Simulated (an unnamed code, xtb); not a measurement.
## Relative energy of two isomers of C3H6BNSSi

We compare X, `Bc1scnc1[SiH3]`, a singlet, with Y, `Bc1ncc([SiH3])s1`, a singlet. Both are isolated molecules in the gas phase, relaxed with B3LYP/def2-SVP; the shapes shown needn't be the lowest conformers.

X (Å):

```xyz
13

C    -2.3543    0.7139    0.4733
C    -2.9676    3.0457    0.9087
C    -1.3715    1.5232    1.0607
B    -2.2852   -0.7583    0.0818
N    -1.7360    2.8218    1.2949
S    -3.7865    1.6917    0.2271
Si    0.3834    0.9715    1.5448
H    -1.2652   -1.3705    0.2808
H    -3.2263   -1.3187   -0.4204
H    -3.4593    4.0178    1.0040
H     1.0846    2.1412    2.1362
H     0.3241   -0.1348    2.5418
H     1.1276    0.4945    0.3447
```

Y (Å):

```yaml
atoms:
  - { symbol: C, position_ang: [-2.7242, 0.2133, 0.1267] }
  - { symbol: C, position_ang: [-1.6753, 2.1561, 0.3597] }
  - { symbol: C, position_ang: [-0.9090, 1.4494, 1.2885] }
  - { symbol: B, position_ang: [-3.7133, -0.8558, -0.3649] }
  - { symbol: N, position_ang: [-2.6579, 1.4753, -0.2651] }
  - { symbol: S, position_ang: [-1.4979, -0.1636, 1.3441] }
  - { symbol: Si, position_ang: [0.5221, 2.1092, 2.3155] }
  - { symbol: H, position_ang: [-4.5327, -0.5612, -1.1939] }
  - { symbol: H, position_ang: [-3.6585, -1.9736, 0.0829] }
  - { symbol: H, position_ang: [-1.5166, 3.2116, 0.1233] }
  - { symbol: H, position_ang: [0.6923, 3.5472, 1.9683] }
  - { symbol: H, position_ang: [0.2279, 1.9698, 3.7695] }
  - { symbol: H, position_ang: [1.7738, 1.3618, 2.0067] }
```

**Question.** Estimate E(Y) − E(X) at the level CCSD(T)/def2-SVP + ΔMP2/def2-TZVPP.

**Answer.** Too close to call at this level: CCSD(T)/def2-SVP + ΔMP2/def2-TZVPP gives E(Y) − E(X) = −0.012 eV.

The same difference at several levels:

| level | geometry | E(Y) − E(X) (eV) | departure from the last row (eV) | job, with rough time for the two |
| --- | --- | --- | --- | --- |
| GFN2-xTB | GFN2-xTB | +0.033 | +0.046 | optimisation |
| HF/STO-3G | GFN2-xTB | +0.113 | +0.125 | single point, 0.44 s |
| r2SCAN-D4/def2-SVP | GFN2-xTB | −0.036 | −0.024 | single point, 3.2 s |
| B3LYP/def2-SVP | B3LYP/def2-SVP | −0.032 | −0.019 | optimisation, 38 s |
| HF/def2-SVP | B3LYP/def2-SVP | +0.027 | +0.039 | part of the CCSD(T) run |
| MP2/def2-SVP | B3LYP/def2-SVP | −0.049 | −0.037 | part of the CCSD(T) run |
| CCSD(T)/def2-SVP | B3LYP/def2-SVP | −0.004 | +0.009 | single point |
| CCSD(T)/def2-SVP + ΔMP2/def2-TZVPP | B3LYP/def2-SVP | −0.012 |  | single point, 39 s |

As drawn, both hold the same kinds of bond in the same numbers.

The largest departure from CCSD(T)/def2-SVP + ΔMP2/def2-TZVPP is that of HF/STO-3G, 0.125 eV. The last row adds to CCSD(T) the change of the MP2 difference between the two basis sets, here −0.009 eV.

With thermal terms from frequencies at re-optimised GFN2-xTB minima (ideal gas, soft modes damped towards free rotors, one conformer each, 298.15 K, 1 atm): on the last row, ΔE + ΔZPE = −0.012, ΔH = −0.008, ΔG = −0.021 eV.

The correlated steps freeze 15 core orbitals. Run with the unnamed code, xtb 6.7.1; the last row on 2 threads of Intel(R) Xeon(R) 6975P-C (Granite Rapids) on a shared host.
